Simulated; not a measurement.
Species: Bh II. Configuration: [Rn] 5f14 6d4 7s1.5 7p0.5 (fractional occupations, a model configuration). Calculated with a radial shooting solver on a logarithmic mesh with Libxc functionals: scalar-relativistic Kohn-Sham, PBE, spin-unpolarised, spherical densities, point nucleus.

Local quantities along the radius. ELF = 1/(1 + alpha^2) is the electron localisation function; alpha = (tau - tau_W)/tau_unif compares the Pauli kinetic energy density with that of the uniform gas; r v_xc is r times the local exchange-correlation potential (hartree bohr); s = |grad rho|/(2 (3 pi^2)^(1/3) rho^(4/3)) is the reduced gradient. tau is taken from the large components.

| r (bohr) | ELF | alpha | r v_xc | s |
|---|---|---|---|---|
| 0.0008972 | 1.000 | 0.01650 | -0.1966 | 1.026 |
| 0.001236 | 1.000 | 0.02134 | -0.2261 | 0.8947 |
| 0.001715 | 0.999 | 0.02928 | -0.2645 | 0.8014 |
| 0.002362 | 0.998 | 0.04267 | -0.3091 | 0.7458 |
| 0.003253 | 0.995 | 0.06791 | -0.3588 | 0.7224 |
| 0.004515 | 0.985 | 0.1229 | -0.4103 | 0.7300 |
| 0.006218 | 0.941 | 0.2499 | -0.4548 | 0.7620 |
| 0.008632 | 0.752 | 0.5736 | -0.4883 | 0.7856 |
| 0.01189 | 0.424 | 1.167 | -0.5105 | 0.6930 |
| 0.0165 | 0.350 | 1.361 | -0.5578 | 0.4224 |
| 0.02273 | 0.588 | 0.8365 | -0.7001 | 0.2835 |
| 0.0313 | 0.753 | 0.5734 | -0.8400 | 0.3581 |
| 0.04344 | 0.600 | 0.8170 | -0.8906 | 0.4759 |
| 0.05983 | 0.348 | 1.370 | -0.8995 | 0.3382 |
| 0.08305 | 0.597 | 0.8221 | -1.128 | 0.2028 |
| 0.1144 | 0.654 | 0.7278 | -1.248 | 0.3778 |
| 0.1575 | 0.333 | 1.416 | -1.172 | 0.3175 |
| 0.2187 | 0.637 | 0.7550 | -1.464 | 0.1928 |
| 0.3011 | 0.608 | 0.8023 | -1.462 | 0.4690 |
| 0.418 | 0.307 | 1.502 | -1.247 | 0.3227 |
| 0.5756 | 0.642 | 0.7469 | -1.501 | 0.2799 |
| 0.7927 | 0.513 | 0.9734 | -1.426 | 0.4617 |
| 1.1 | 0.481 | 1.039 | -1.297 | 0.5302 |
| 1.515 | 0.460 | 1.083 | -1.140 | 0.7135 |
| 2.104 | 0.308 | 1.498 | -0.9523 | 0.8717 |
| 2.897 | 0.309 | 1.497 | -0.8272 | 1.137 |
| 4.022 | 0.171 | 2.200 | -0.6105 | 2.028 |
| 5.539 | 0.032 | 5.544 | -0.4498 | 4.064 |
| 7.627 | 0.003 | 17.45 | -0.2791 | 10.45 |
| 10.59 | 0.000 | 116.5 | -0.1012 | 42.67 |

On this mesh the ELF has minima near r = 0.014, 0.060, 0.16, 0.42 bohr, which separate the shells, and maxima near 0.031 (0.75), 0.097 (0.69), 0.26 (0.71), 0.58 (0.64), 1.3 (0.50), 2.9 (0.31).

Time and hardware: the calculation behind this took 0.3 s of wall time on one thread (processor not recorded).
